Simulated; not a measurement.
Geometry (Å), basis def2-TZVP:
```xyz
4

Ta     0.26283     0.30062     0.39477
O      1.56960    -0.45069    -0.47001
O     -0.70710    -0.81206     1.31158
Cl    -1.12543     1.03554    -1.22297
```

Output of a run of the program:

```
Functional definition: B3LYP
integrals: 0.06 GiB planned
939 factors; their error is unknown
mean field: 0.51 GiB planned
mean field evaluation 1: about -18154.5264 eV, gradient 1.1e2 eV
mean field evaluation 2: about -17807.2779 eV, gradient 3.5e2 eV
mean field evaluation 4: about -18174.4504 eV, gradient 1.4e1 eV
mean field evaluation 8: about -18174.8478 eV, gradient 5.5e-1 eV
mean field evaluation 16: about -18174.8885 eV, gradient 3.1e-4 eV
mean field -18174.88848159 eV, -667.9148323167 hartree, gradient 6.2e-5 eV, S^2 0.000000; 0 other end points of the search recorded, 0 dependent functions left out
the calculation of the forces begins
reference -18174.88871072 eV, -667.9148407371 hartree; 23, 23 occupied and 116, 116 virtual orbitals, 939 factors
relax step   1: F+E_penalty+E_count = -18175.06742921 eV  Δ(F+E_penalty+E_count) = +0.000e0 eV  max|allowed force component| = 7.946e-1 eV/Å  Δτ_max = 0.0000 Å  (31 SCF iters, accepted)
these checks for a lower state are left out or cut short: starts, cluster_reference, orbital_swaps, neighbouring_geometries, increment
integrals: 0.06 GiB planned
939 factors; their error is unknown
mean field: 0.51 GiB planned
mean field -18174.98290418 eV, -667.9183022827 hartree, gradient 2.2e-5 eV, S^2 0.000000; 0 other end points of the search recorded, 0 dependent functions left out
the calculation of the forces begins
reference -18174.98313582 eV, -667.9183107954 hartree; 23, 23 occupied and 116, 116 virtual orbitals, 939 factors
relax step   2: F+E_penalty+E_count = -18175.15487312 eV  Δ(F+E_penalty+E_count) = -8.744e-2 eV  max|allowed force component| = 1.889e0 eV/Å  Δτ_max = 0.1965 Å  (44 SCF iters, accepted)
these checks for a lower state are left out or cut short: starts, cluster_reference, orbital_swaps, neighbouring_geometries, increment
integrals: 0.06 GiB planned
939 factors; their error is unknown
mean field: 0.51 GiB planned
mean field evaluation 32: about -18175.0363 eV, gradient 7.1e-5 eV
mean field -18175.03633201 eV, -667.9202657192 hartree, gradient 1.4e-5 eV, S^2 0.000000; 0 other end points of the search recorded, 0 dependent functions left out
the calculation of the forces begins
reference -18175.03656315 eV, -667.9202742135 hartree; 23, 23 occupied and 116, 116 virtual orbitals, 939 factors
relax step   3: F+E_penalty+E_count = -18175.21059268 eV  Δ(F+E_penalty+E_count) = -5.572e-2 eV  max|allowed force component| = 5.129e-1 eV/Å  Δτ_max = 0.0588 Å  (39 SCF iters, accepted)
these checks for a lower state are left out or cut short: starts, cluster_reference, orbital_swaps, neighbouring_geometries, increment
integrals: 0.06 GiB planned
939 factors; their error is unknown
mean field: 0.51 GiB planned
mean field -18175.04136299 eV, -667.9204506045 hartree, gradient 7.2e-6 eV, S^2 0.000000; 0 other end points of the search recorded, 0 dependent functions left out
the calculation of the forces begins
reference -18175.04159418 eV, -667.9204591004 hartree; 23, 23 occupied and 116, 116 virtual orbitals, 939 factors
relax step   4: F+E_penalty+E_count = -18175.21577735 eV  Δ(F+E_penalty+E_count) = -5.185e-3 eV  max|allowed force component| = 1.182e-1 eV/Å  Δτ_max = 0.0233 Å  (35 SCF iters, accepted)
these checks for a lower state are left out or cut short: starts, cluster_reference, orbital_swaps, neighbouring_geometries, increment
integrals: 0.06 GiB planned
939 factors; their error is unknown
mean field: 0.51 GiB planned
mean field -18175.04219576 eV, -667.9204812083 hartree, gradient 1.6e-5 eV, S^2 0.000000; 0 other end points of the search recorded, 0 dependent functions left out
the calculation of the forces begins
reference -18175.04242697 eV, -667.9204897050 hartree; 23, 23 occupied and 116, 116 virtual orbitals, 939 factors
relax step   5: F+E_penalty+E_count = -18175.21651955 eV  Δ(F+E_penalty+E_count) = -7.422e-4 eV  max|allowed force component| = 7.069e-3 eV/Å  Δτ_max = 0.0078 Å  (33 SCF iters, accepted)
these checks for a lower state are left out or cut short: starts, cluster_reference, orbital_swaps, neighbouring_geometries, increment
integrals: 0.06 GiB planned
939 factors; their error is unknown
mean field: 0.51 GiB planned
mean field -18175.04217392 eV, -667.9204804055 hartree, gradient 2.4e-5 eV, S^2 0.000000; 0 other end points of the search recorded, 0 dependent functions left out
the calculation of the forces begins
reference -18175.04240512 eV, -667.9204889018 hartree; 23, 23 occupied and 116, 116 virtual orbitals, 939 factors
relax step   6: F+E_penalty+E_count = -18175.21652426 eV  Δ(F+E_penalty+E_count) = -4.712e-6 eV  max|allowed force component| = 2.488e-4 eV/Å  Δτ_max = 0.0005 Å  (36 SCF iters, accepted)
integrals: 0.06 GiB planned
939 factors; their error is unknown
mean field: 0.51 GiB planned
mean field evaluation 64: about -18174.9912 eV, gradient 2.4e0 eV
mean field -18175.04217392 eV, -667.9204804055 hartree, gradient 2.7e-5 eV, S^2 0.000000; 1 other end points of the search recorded, 0 dependent functions left out
the calculation of the forces begins
reference -18175.04240512 eV, -667.9204889018 hartree; 23, 23 occupied and 116, 116 virtual orbitals, 939 factors
Total energy: -18175.21675545 eV, -667.9268961585 hartree
Atom 0 at     0.225611     0.309156     0.350325 Å, force     0.000203    -0.000026     0.000249 eV/Å
Atom 1 at     1.574523    -0.512047    -0.372249 Å, force    -0.000048    -0.000006    -0.000028 eV/Å
Atom 2 at    -0.601657    -0.859037     1.333690 Å, force    -0.000017    -0.000001    -0.000055 eV/Å
Atom 3 at    -1.198586     1.135345    -1.298390 Å, force    -0.000138     0.000033    -0.000166 eV/Å
Dipole moment:     0.207027     1.014974     0.470540 e Å
```

Task: Write an input that produces this run.

Result: This is not unique; one that fits is 
Input:
```yaml
crystal:
  periodic: [false, false, false]
  atoms:
    - {symbol: Ta, position_ang: [0.26283129, 0.30062442, 0.39477109]}
    - {symbol: O, position_ang: [1.56959606, -0.45069104, -0.47001178]}
    - {symbol: O, position_ang: [-0.70710429, -0.81205620, 1.31158287]}
    - {symbol: Cl, position_ang: [-1.12543135, 1.03553923, -1.22296651]}
basis:
  gaussian:
    orbitals: def2-TZVP
hamiltonian:
  xc: b3lyp
  dispersion: d3bj
relax: {f_tol: 0.002, max_steps: 150}
```
